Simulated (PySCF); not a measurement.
**Basis and Hamiltonian dependence of the excitation energy of At⁺**

At⁺ [Xe] 4f14 5d10 6s2 6p4 (3P) → At⁺ [Xe] 4f14 5d10 6s2 6p3 7s1 (5S). All values are computed (PySCF 2.14, energy differences of UHF-based or UKS calculations, no spin-orbit coupling). Values in eV.

```json
{"basis": "aug-cc-pVTZ-PP with ECP60MDF", "Hamiltonian": "ECP", "functions": "55", "UHF": "7.952", "r2SCAN": "8.674", "PBE0": "8.478", "MP2 (valence)": "8.191", "CCSD(T) (valence)": "8.296"}
{"basis": "aug-cc-pVTZ-DK3", "Hamiltonian": "spin-free X2C", "functions": "84", "UHF": "7.982", "r2SCAN": "8.689", "PBE0": "8.506", "MP2 (valence)": "8.221", "CCSD(T) (valence)": "8.324"}
{"basis": "def2-QZVPPD with the def2 core potential (60 electrons)", "Hamiltonian": "ECP", "functions": "91", "UHF": "7.957", "r2SCAN": "8.687", "PBE0": "8.485", "MP2 (valence)": "8.297", "CCSD(T) (valence)": "8.416"}
{"basis": "aug-cc-pVQZ-PP with ECP60MDF", "Hamiltonian": "ECP", "functions": "92", "UHF": "7.955", "r2SCAN": "8.690", "PBE0": "8.483", "MP2 (valence)": "8.300", "CCSD(T) (valence)": "8.417"}
{"basis": "ANO-RCC-VTZP", "Hamiltonian": "spin-free X2C", "functions": "93", "UHF": "10.909", "r2SCAN": "11.191", "PBE0": "10.909", "MP2 (valence)": "11.088", "CCSD(T) (valence)": "11.196"}
{"basis": "aug-cc-pwCVTZ-DK3 with one added diffuse shell each of s, d, f type", "Hamiltonian": "spin-free X2C", "functions": "138", "UHF": "7.977", "r2SCAN": "8.708", "PBE0": "8.516", "MP2 (valence)": "8.249", "CCSD(T) (valence)": "n/a"}
```

Frozen in the all-electron rows: valence: [Xe] 4f14 5d10; with a core potential, the same shells as far as they lie outside it.

At UHF, ANO-RCC-VTZP lies more than 0.3 eV from the median of the rows with comparable relativity. Of these, ANO-RCC-VTZP has no diffuse functions of the l that the added or promoted electron needs.

Spin-orbit coupling is strong in these open shells (close to jj coupling), so the scalar numbers refer to model states.
